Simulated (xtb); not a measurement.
xtb input (GFN2-xTB):

```bash
xtb mol.xyz --gfn 2 --sp --chrg -1 --uhf 0
```
mol.xyz:
```
17

C      3.11326571     0.14954287    -0.08124591
C      1.78748662    -0.42601301     0.41762549
C      0.56009803     0.23708908    -0.20525635
C     -0.77908281    -0.31435423     0.27151064
C     -2.03191807     0.37024336    -0.37131236
O     -3.19506019    -0.10216955     0.03684895
H      3.20417429     0.03554581    -1.16536467
H      3.97605337    -0.34183615     0.37951201
H      3.18138251     1.21880918     0.13921465
H      1.73579525    -0.32707519     1.50780067
H      1.75842817    -1.50209168     0.21231375
H      0.62019035     0.13877398    -1.29726365
H      0.59753031     1.31519760    -0.00022533
H     -0.86930234    -0.20557939     1.35979613
H     -0.84652172    -1.38826372     0.05585521
H     -1.83666055     0.28974363    -1.49612697
H     -1.85968495     1.48508394    -0.17823249
```

End of the output:

```
         :::::::::::::::::::::::::::::::::::::::::::::::::::::
         ::                     SUMMARY                     ::
         :::::::::::::::::::::::::::::::::::::::::::::::::::::
         :: total energy             -20.533585195681 Eh    ::
         :: gradient norm              0.029068818837 Eh/a0 ::
         :: HOMO-LUMO gap              7.509983360305 eV    ::
         ::.................................................::
         :: SCC energy               -20.767279658116 Eh    ::
         :: -> isotropic ES            0.196452031020 Eh    ::
         :: -> anisotropic ES          0.012408486368 Eh    ::
         :: -> anisotropic XC          0.003866683292 Eh    ::
         :: -> dispersion             -0.010163206459 Eh    ::
         :: repulsion energy           0.233694462435 Eh    ::
         :: add. restraining           0.000000000000 Eh    ::
         :: total charge              -1.000000000000 e     ::
         :::::::::::::::::::::::::::::::::::::::::::::::::::::

           -------------------------------------------------
          |                Property Printout                |
           -------------------------------------------------

    * Orbital Energies and Occupations

         #    Occupation            Energy/Eh            Energy/eV
      -------------------------------------------------------------
         1        2.0000           -0.5064502             -13.7812
       ...           ...                  ...                  ...
         7        2.0000           -0.3774732             -10.2716
         8        2.0000           -0.3618931              -9.8476
         9        2.0000           -0.3534063              -9.6167
        10        2.0000           -0.3439639              -9.3597
        11        2.0000           -0.3181769              -8.6580
        12        2.0000           -0.3180139              -8.6536
        13        2.0000           -0.2941781              -8.0050
        14        2.0000           -0.2846240              -7.7450
        15        2.0000           -0.2561213              -6.9694
        16        2.0000           -0.2459767              -6.6934
        17        2.0000           -0.2167785              -5.8988
        18        2.0000           -0.0923642              -2.5134
        19        2.0000           -0.0892299              -2.4281 (HOMO)
        20                          0.1867569               5.0819 (LUMO)
        21                          0.2328396               6.3359
        22                          0.2426028               6.6016
        23                          0.2649220               7.2089
        24                          0.2738495               7.4518
        25                          0.2956511               8.0451
        26                          0.3085595               8.3963
        27                          0.3105034               8.4492
        28                          0.3325913               9.0503
        29                          0.3471807               9.4473
        30                          0.3480976               9.4722
       ...                                ...                  ...
        35                          0.5729693              15.5913
      -------------------------------------------------------------
                  HL-Gap            0.2759868 Eh            7.5100 eV
             Fermi-level            0.0487635 Eh            1.3269 eV

     #   Z          covCN         q      C6AA      α(0)
     1   6 C        3.748    -0.090    22.282     6.733
     2   6 C        3.798    -0.046    21.406     6.588
     3   6 C        3.799    -0.047    21.414     6.589
     4   6 C        3.794    -0.065    21.762     6.643
     5   6 C        3.653     0.189    17.875     6.071
     6   8 O        0.855    -0.775    30.832     7.445
     7   1 H        0.924     0.021     2.723     2.581
     8   1 H        0.924     0.011     2.876     2.652
     9   1 H        0.924     0.021     2.723     2.581
    10   1 H        0.924     0.016     2.802     2.618
    11   1 H        0.924     0.016     2.802     2.618
    12   1 H        0.923     0.007     2.944     2.683
    13   1 H        0.923     0.007     2.944     2.683
    14   1 H        0.924    -0.005     3.139     2.771
    15   1 H        0.924    -0.005     3.139     2.771
    16   1 H        0.914    -0.127     6.598     4.018
    17   1 H        0.914    -0.127     6.598     4.018

 Mol. C6AA /au·bohr⁶  :       2377.902743
 Mol. C8AA /au·bohr⁸  :      47783.305493
 Mol. α(0) /au        :         72.060394

Wiberg/Mayer (AO) data.
largest (>0.10) Wiberg bond orders for each atom

 ---------------------------------------------------------------------------
     #   Z sym  total        # sym  WBO       # sym  WBO       # sym  WBO
 ---------------------------------------------------------------------------
     1   6 C    3.997 --     2 C    1.016     7 H    0.989     9 H    0.989
                             8 H    0.988
     2   6 C    3.995 --     1 C    1.016     3 C    1.003    11 H    0.979
                            10 H    0.979
     3   6 C    3.991 --     4 C    1.005     2 C    1.003    13 H    0.977
                            12 H    0.977
     4   6 C    3.970 --     3 C    1.005    14 H    0.980    15 H    0.980
                             5 C    0.921
     5   6 C    3.974 --     6 O    1.205     4 C    0.921    17 H    0.916
                            16 H    0.916
     6   8 O    1.400 --     5 C    1.205
     7   1 H    1.000 --     1 C    0.989
     8   1 H    0.999 --     1 C    0.988
     9   1 H    1.000 --     1 C    0.989
    10   1 H    1.000 --     2 C    0.979
    11   1 H    1.000 --     2 C    0.979
    12   1 H    1.000 --     3 C    0.977
    13   1 H    1.000 --     3 C    0.977
    14   1 H    1.000 --     4 C    0.980
    15   1 H    1.000 --     4 C    0.980
    16   1 H    0.984 --     5 C    0.916
    17   1 H    0.984 --     5 C    0.916
 ---------------------------------------------------------------------------

Topologies differ in total number of bonds
Writing topology from bond orders to xtbtopo.mol

molecular dipole:
                 x           y           z       tot (Debye)
 q only:        4.663      -0.093       0.166
   full:        5.196       0.032       0.061      13.208
molecular quadrupole (traceless):
                xx          xy          yy          xz          yz          zz
Note: The following floating-point exceptions are signalling: IEEE_UNDERFLOW_FLAG IEEE_DENORMAL
normal termination of xtb
 q only:      -29.164       0.058      14.552      -0.824       0.384      14.612
  q+dip:      -34.591      -1.017      17.202       0.001       0.854      17.389
   full:      -33.849      -0.900      16.860      -0.081       0.573      16.988

           -------------------------------------------------
          | TOTAL ENERGY              -20.533585195681 Eh   |
          | GRADIENT NORM               0.029068818837 Eh/α |
          | HOMO-LUMO GAP               7.509983360305 eV   |
           -------------------------------------------------

------------------------------------------------------------------------
------------------------------------------------------------------------
 total:
 SCF:
```
